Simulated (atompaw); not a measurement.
## Cutoff test, magnesium (Mg), PAW (atompaw)

* Element: magnesium (Mg)
* Generator: atompaw 4.2.0.5
* Type: PAW
* Functional: PBE
* Relativity: scalar-relativistic
* Frozen core: [He]
* Valence charge: 10
* Reference configuration: 2s2 2p6 3s2 3p0
* Partial waves: 2s (bound): rc 1.05 bohr; 3s (bound): rc 1.05 bohr; 2p (bound): rc 0.75 bohr; 3p (bound, empty): rc 1.15 bohr; 3d channel at 0.5 Ry: rc 1.00 bohr
* Local potential: bessel scheme, radius 1.10 bohr
* Core correction: smooth core density matched at 1.00 bohr
* Augmentation charge: besselshape compensation charge, radius 0.85 bohr; PAW radius 1.15 bohr; waves and projectors: custom rrkj vanderbiltortho

The pseudo-atom Hamiltonian at the reference potential is diagonalised in spherical Bessel functions j_l(qr) that vanish at 20 bohr, with q² up to the cutoff. All-electron valence levels (Ry): 2s -5.8685, 3s -0.3458, 2p -3.4261, 3p -0.0977.

Q: How do the lowest levels (Ry) of each channel move with the cutoff, and are there ghosts?

A:

| cutoff (Ry) | s #1 | s #2 | p #1 | p #2 | d #1 | f #1 | Σ f·Δε (mRy) |
| --- | --- | --- | --- | --- | --- | --- | --- |
| 8 | -4.6919 | -0.2531 | -0.8565 | -0.0127 | 0.0530 | 0.1079 | 17955.6 |
| 18 | -5.6595 | -0.3155 | -1.7610 | -0.0434 | 0.0530 | 0.1079 | 10468.3 |
| 35 | -5.8526 | -0.3367 | -2.3295 | -0.0622 | 0.0530 | 0.1079 | 6628.7 |
| 55 | -5.8681 | -0.3441 | -2.8529 | -0.0829 | 0.0530 | 0.1079 | 3443.1 |
| 80 | -5.8683 | -0.3458 | -3.3068 | -0.0968 | 0.0530 | 0.1079 | 716.2 |
| 120 | -5.8685 | -0.3458 | -3.4204 | -0.0977 | 0.0530 | 0.1079 | 33.7 |
| 200 | -5.8685 | -0.3458 | -3.4253 | -0.0977 | 0.0530 | 0.1079 | 3.8 |
| 350 | -5.8685 | -0.3458 | -3.4259 | -0.0977 | 0.0530 | 0.1079 | 0.2 |
| 400 | -5.8685 | -0.3458 | -3.4260 | -0.0977 | 0.0530 | 0.1079 | 0.0 |

Result: no extra level below or beside the all-electron valence levels (s, p, d, f tested); 10 mRy is reached at 140 Ry and 1 mRy at 260 Ry.

The atompaw run behind this took 1.5 s of wall time on one thread (processor not recorded).
